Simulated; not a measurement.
Reactions of C3H9MoNOS2, SMILES `C[O][Mo](=[S])(=[S])[N](C)C`.

Gas-phase electronic energies from the program, PBE0-D4/def2-TZVP geometries. CBS: MP2 limit from def2 TZ/QZ plus the TZ coupled-cluster correction, frozen cores. This one scheme is used for every species. DFT in def2-TZVPP. Triplets are unrestricted, without spin–orbit coupling. def2 core potentials past Kr. For Mo, Sn outer-core shells are correlated without core-valence functions, which leaves a few kJ/mol of doubt a bond. Scalar relativity is left out up to krypton. Each species was taken in one conformer, which may not be the lowest.

```
                                                                                       reaction  CCSD(T)/CBS(def2) (kJ/mol)
    `C[O][Mo](=[S])(=[S])[N](C)C` + `[OH][SnH3]` → `C[N](C)[Mo]([OH])(=[S])=[S]` + `C[O][SnH3]`                          16
`C[O][Mo](=[S])(=[S])[N](C)C` + `[SH][Zn][Cl]` → `C[S][Zn][Cl]` + `C[N](C)[Mo]([OH])(=[S])=[S]`                         -17
              `C[O][Mo](=[S])(=[S])[N](C)C` → `[CH2]` (triplet) + `C[N](C)[Mo]([OH])(=[S])=[S]`                         393
                    `C[O][Mo](=[S])(=[S])[N](C)C` + H₂O → `C[N](C)[Mo]([OH])(=[S])=[S]` + CH₃OH                           ?
         `C[O][Mo](=[S])(=[S])[N](C)C` + `COB(N)O` → `COB(N)OC` + `C[N](C)[Mo]([OH])(=[S])=[S]`                          15
```

Problem. Fill in the missing values. (An estimate is asked.)

Solution. The program gave: `C[O][Mo](=[S])(=[S])[N](C)C` + H₂O → `C[N](C)[Mo]([OH])(=[S])=[S]` + CH₃OH: +18.7 kJ/mol.

Largest T1 diagnostic: 0.023, for `C[N](C)[Mo]([OH])(=[S])=[S]`.

Wall times of runs on species here (3 to 17 atoms): PBE0-D4/def2-TZVPP single point (11 runs), 0.2 to 4.9 s each on 2 to 8 threads, plus one NVIDIA H100 GPU for 2 of the runs; PBE0-D4/def2-TZVP vibrational analysis (10 runs), 0.8 s to 4 min each on 2 to 8 threads, plus one NVIDIA H100 GPU for one of the runs. They ran on various AMD EPYC, Arm Neoverse and Intel Xeon processors (where recorded). Some hosts and some GPUs were shared, so the times are rough. The program was a development build.
